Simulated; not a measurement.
Question: Excited configurations of neutral berkelium: one electron is placed in a higher orbital outside [Rn] 5f9 7s1. The ground configuration is [Rn] 5f9 7s2. All-electron calculation, scalar-relativistic Kohn-Sham, LDA (Slater exchange, Perdew-Wang correlation), spin-polarised, spherical densities, finite nucleus; open shells are filled with parallel spins first (spin-orbit coupling, left out, can overturn this in heavy ions); Fermi nuclear charge, rms radius 5.82 fm (estimated from 0.836 A^(1/3) + 0.57 fm). Program: a radial shooting solver on a logarithmic mesh with Libxc functionals. Excitation = E - E(ground); binding = E(ion) - E, where the ion is the core of charge +1; n* = 1/sqrt(2 binding) in atomic units, and the quantum defect is n - n*.

outer orbital  excitation (eV)  binding (eV)     n*  quantum defect  eigenvalue (eV)  <r> (bohr)
6f                       5.468         0.952  3.781           2.219           -0.457       16.46
7p                       2.719         3.701  1.917           5.083           -1.957       5.633
7d                       4.912         1.508  3.003           3.997           -0.774       11.52
7f                       5.759         0.661  4.536           2.464           -0.384       27.98

Estimate the row for 6d.

Answer: excitation (eV) 2.324; binding (eV) 4.096; n* 1.823; quantum defect 4.177; eigenvalue (eV) -1.299; <r> (bohr) 3.738. The Delta-SCF ionisation energy is 6.420 eV (NIST Atomic Spectra Database: 6.198 eV, measured). Self-interaction in the functional shifts the binding energies and quantum defects, so they are the method's values and not measured ones. Open shells are spherical and high-spin; term and fine-structure splittings are not resolved. Spin-orbit splitting is averaged out at the scalar-relativistic level.

Cost: 7 timed runs behind this took 0.3 to 0.37 s of wall time each (median 0.32 s), on one thread (processor not recorded).
